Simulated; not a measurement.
Reactions of `CC[BH][GeH3]`.

Gas-phase electronic energies from the program, PBE0-D4/def2-TZVP geometries. CCSD(T)/CBS adds triple-zeta CCSD(T) − MP2 to the extrapolated MP2 energy (def2 sets, frozen cores). This one scheme is used for every species, atoms too. DFT in def2-TZVPP. Open shells (•) are unrestricted, without spin–orbit coupling. Spin–orbit coupling would lower the free atoms: a little for B, C; clearly for Ge. def2 core potentials past Kr. For Ge, In outer-core shells are correlated without core-valence functions, so the limit isn't a true one: a few kJ/mol of doubt a bond, and 10 to 20 or more in all where bonds break to atoms. Scalar relativity is left out up to krypton. One conformer a species, not always the lowest.

| reaction | ωB97X-V (kJ/mol) | PBE-D4 (kJ/mol) | MP2/CBS(def2) (kJ/mol) | CCSD/CBS(def2) (kJ/mol) |
| --- | --- | --- | --- | --- |
| `CC[BH][GeH3]` + CH₃NH₂ → `CCBNC` + GeH₄ | -161 | -159 | -162 | -157 |
| `CC[BH][GeH3]` + CH₃SH → `CCBSC` + GeH₄ | -110 | -113 | -114 | -104 |
| `CC[BH][GeH3]` + `[NH2][In]([NH2])[OH]` → `C[O][In]([NH2])[NH2]` + `C[BH][GeH3]` | 50 | 51 | 62 | 56 |
| `CC[BH][GeH3]` → B• + 2 C• + Ge• + 9 H• | 4467 | 4483 | 4449 | 4407 |
| `CC[BH][GeH3]` + CH₃SH → `CS[BH][GeH3]` + `CC` | -111 | -123 | -121 | -111 |
| `CC[BH][GeH3]` + NH₃ → `N[BH][GeH3]` + `CC` | -148 | -149 | -147 | -145 |
| `CC[BH][GeH3]` + H₂O → `CCBO` + GeH₄ | -153 | -145 | -144 | -144 |
| `CC[BH][GeH3]` → `C[BH][GeH3]` + `[CH2]` (triplet) | 438 | 433 | 441 | 417 |

**Question.** Give the CCSD(T)/CBS values in the same order. (Best estimate.)

**Answer.** The calculation gave: -158, -108, 56, 4450, -116, -146, -143, 428 kJ/mol.

Largest T1 diagnostic: 0.015, for `[NH2][In]([NH2])[OH]`.

Wall-clock times of runs on species here (3 to 15 atoms): PBE-D4/def2-TZVPP single point (16 runs), 0.25 to 10 s each; wB97X-V/def2-TZVPP single point (16 runs), 0.5 to 25 s each; PBE0-D4/def2-TZVP relaxation (16 runs), 0.8 s to 2.6 min each; CCSD(T)/def2-TZVPP single point (16 runs), 0.3 s to 14 min each. They ran on 2 to 4 threads of various AMD EPYC, Arm Neoverse and Intel Xeon processors (where recorded). Some hosts were shared, and the program was a development build.
